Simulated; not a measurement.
All-electron atom: Bk I in [Rn] 5f9 7s2.

All-electron calculation, scalar-relativistic Kohn-Sham, exchange-only LDA, spin-polarised, spherical densities, finite nucleus; open shells are filled with parallel spins first (spin-orbit coupling, left out, can overturn this in heavy ions); Fermi nuclear charge, rms radius 5.82 fm (estimated from 0.836 A^(1/3) + 0.57 fm). Program: a radial shooting solver on a logarithmic mesh with Libxc functionals.

Energy parts (hartree):
| part | energy |
|---|---|
| total | -32022.3238 |
| kinetic | 38506.0746 |
| electron-nucleus | -81871.2740 |
| Hartree | 11836.9746 |
| exchange | -494.0990 |

Orbitals (lengths in bohr, moments of r in powers of bohr; <r^-3> diverges for s and p1/2):
orbital,occ.,eigenvalue (hartree),<r^2>,<r^-3>,<r^4>,<1/r>
1s up,1,-4849.420,0.0002250,-,1.474e-07,135.1
1s down,1,-4849.420,0.0002250,-,1.474e-07,135.1
2s up,1,-925.6254,0.003336,-,0.00001964,31.90
2s down,1,-925.6242,0.003336,-,0.00001964,31.90
2p up,3,-754.5995,0.003070,59640,0.00001888,25.85
2p down,3,-754.5983,0.003070,59640,0.00001888,25.85
3s up,1,-237.5808,0.02139,-,0.0006908,11.70
3s down,1,-237.5588,0.02139,-,0.0006907,11.70
3p up,3,-190.6840,0.02342,14770,0.0008579,10.02
3p down,3,-190.6611,0.02342,14770,0.0008579,10.02
3d up,5,-153.1071,0.01959,1561,0.0006670,9.235
3d down,5,-153.0886,0.01959,1561,0.0006669,9.235
4s up,1,-62.27333,0.09758,-,0.01359,5.127
4s down,1,-62.25691,0.09758,-,0.01359,5.126
4p up,3,-46.97964,0.1155,3996,0.01939,4.445
4p down,3,-46.96429,0.1155,3995,0.01938,4.445
4d up,5,-32.69555,0.1252,388.9,0.02397,4.014
4d down,5,-32.67857,0.1252,388.9,0.02393,4.014
4f up,7,-17.96737,0.1204,88.86,0.02535,3.676
4f down,7,-17.94376,0.1203,88.88,0.02526,3.677
5s up,1,-14.12098,0.4044,-,0.2285,2.356
5s down,1,-14.04533,0.4030,-,0.2269,2.362
5p up,3,-9.26015,0.5193,1006,0.3841,2.014
5p down,3,-9.16530,0.5172,1013,0.3810,2.020
5d up,5,-4.45767,0.7093,81.25,0.7582,1.684
5d down,5,-4.34643,0.7067,81.90,0.7542,1.689
5f up,7,-0.13673,1.933,8.843,9.852,1.099
5f down,2,-0.02925,2.337,8.449,21.78,1.066
6s up,1,-2.00332,1.965,-,5.587,0.9997
6s down,1,-1.89594,1.997,-,5.805,0.9912
6p up,3,-0.87053,3.186,152.3,15.61,0.7713
6p down,3,-0.79051,3.315,144.5,17.14,0.7559
7s up,1,-0.12609,18.00,-,529.9,0.3155
7s down,1,-0.11469,19.71,-,640.7,0.3012

The highest occupied level is 5f down at -0.796 eV. The electron density at the nucleus is 1.05e+07 e/bohr^3 (large components only). The density falls to 0.001 e/bohr^3 at r = 5.13 bohr. Spin moment in Bohr magnetons: 5.

Time and hardware: the calculation behind this took 6 s on one thread (processor not recorded).
